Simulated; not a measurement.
Reaction (atomization): `C[N](C)[Zn][Cl]` → 2 C• + Cl• + 6 H• + N• + Zn (atom)

Program: an electronic-structure code. Geometries: PBE0-D4/def2-TZVP. ΔE: electronic, gas phase. CBS: MP2 limit from def2 TZ/QZ plus the TZ coupled-cluster correction, frozen cores. This one scheme is used for every species, atoms too. Functionals use def2-TZVPP. No spin–orbit coupling; open shells (•) take unrestricted orbitals. Spin–orbit coupling would lower the free atoms: a little for C, Cl. Scalar relativity is left out up to krypton. Each species was taken in one conformer, which may not be the lowest.

| level | ΔE (kcal/mol) |
| --- | --- |
| BLYP-D4 | 881.9 |
| r2SCAN0 | 879.2 |
| HF/def2-SVP | 648.1 |
| SCS-MP2/def2-TZVPP | 876.2 |

(1) What does CCSD(T)/CBS give? (An estimate is asked.)

(2) What do rigid-rotor, harmonic-oscillator terms from PBE0-D4/def2-TZVP frequencies (298.15 K, 1 bar) make of the CCSD(T)/CBS value? (Best estimate.)

Largest T1 diagnostic among the species: 0.017.

## Answers

(1) The program gave: +889.4 kcal/mol. The listed levels differ from it by -7.5, -10.2, -241.3, -13.2 kcal/mol.

(2) Computed: ΔZPE = -51.7 kcal/mol, ΔH = +848.6 kcal/mol, ΔS = 1120 J/(mol·K), ΔG = +768.8 kcal/mol. Open shells count their whole term as degenerate.

From BLYP to BHLYP (50 % exact exchange), in def2-TZVPP and without D4, ΔE moves by −13.8 kcal/mol: exact exchange takes away binding that semilocal exchange gives to molecules. In def2-TZVPP, CCSD(T) changes the Hartree–Fock value by +225.3 kcal/mol (the triples alone add +13.2 kcal/mol) and MP2 by +241.1 kcal/mol; breaking electron pairs costs correlation energy, which Hartree–Fock lacks. At CCSD(T), def2-SVP lies −50.3 kcal/mol from the extrapolated value and def2-TZVPP −24.7 kcal/mol: correlation converges slowly with the basis, and small sets miss more of it in the bonded molecule than in its fragments.

For atomizations the MP2-based limit and the directly extrapolated one differ by several kJ/mol either way, and by 10 to 25 for some Ge, Se and Sn compounds, so smaller differences from it don't rank the levels.

Wall times of runs on species here (11 atoms): BLYP-D4/def2-TZVPP single point, 1.6 s; PBE0-D4/def2-TZVPP single point, 2.5 s; PBE0-D4/def2-TZVP relaxation, 30 s; PBE0-D4/def2-TZVP vibrational analysis, 1.9 min. They ran on 8 threads of Arm Neoverse V2. The hosts were shared, and the program was a development build.
